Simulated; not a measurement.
PBE against PBE0 for TaCl4. Each level is taken at its own relaxed geometries (where no basis is named, def2-TZVP with def2 ECPs; DFT functionals carry a dispersion term only where D3 is named).

The structure compared is the lowest at PBE0 among those that both levels reach and that pass the checks made (modes over 15 cm⁻¹, clear bonding, no singlet with degenerate open orbitals and, where defined, T1 under 0.022 for singlets or 0.03 for open shells and <S²> within 0.1 of the pure value). Its geometry at PBE0:

```xyz
5

Ta     0.0000     0.0000     0.0000
Cl     1.6436    -0.6349    -1.4450
Cl     0.3658     0.5481     2.1813
Cl    -0.7279     1.9641    -0.8972
Cl    -1.2816    -1.8773     0.1608
```
Charge 0, spin multiplicity 2.

| quantity | PBE | r2SCAN | B3LYP (VWN5) | PBE0 |
|---|---|---|---|---|
| mean Cl–Ta bond of the doublet (Å) | ? | 2.285 | 2.299 | 2.279 |
| highest mode of the doublet (cm⁻¹) | ? | 399 | 391 | 405 |
| harmonic zero-point energy of the doublet (kcal/mol) | ? | 2.98 | 2.93 | 3.01 |

Q: Estimate the withheld PBE values from the levels shown.

A: 
- mean Cl–Ta bond of the doublet (Å), PBE: 2.290
- highest mode of the doublet (cm⁻¹), PBE: 391
- harmonic zero-point energy of the doublet (kcal/mol), PBE: 2.92

PBE − PBE0: mean Cl–Ta bond of the doublet (Å) +0.012; highest mode of the doublet (cm⁻¹) -14; harmonic zero-point energy of the doublet (kcal/mol) -0.09.

Open shells are unrestricted. Only some starts were tried; other isomers or loose complexes may lie lower. Multiplicity 4 is left out (borderline bonding at PBE0). Modes are matched by rank, not by symmetry. The multiplicity alone is fixed; the levels may sit in different spatial states. 

PBE0 is itself an approximate functional, so these are differences between two approximations. Differences are taken before rounding.
Like structures have the same bonds, angles within 12° and torsions within 30°; open shells and d-metal species must also agree within 0.045 Å and 12 % in the top mode, and such a diatomic may not be both longer by over 0.015 Å and stiffer by over 3 % at one level, to screen out the grossest mismatches of electronic state.
Spin–orbit coupling is left out, which matters for heavy atoms.
Bonds are judged by distance (1.2 times the sum of covalent radii, 1.32 for bridging hydrogen, 1.5 where pieces are held stiffly; atoms across a flat four-ring of two O, N, S or halogen bridges, and doubly bridged s-block atoms, are not joined).
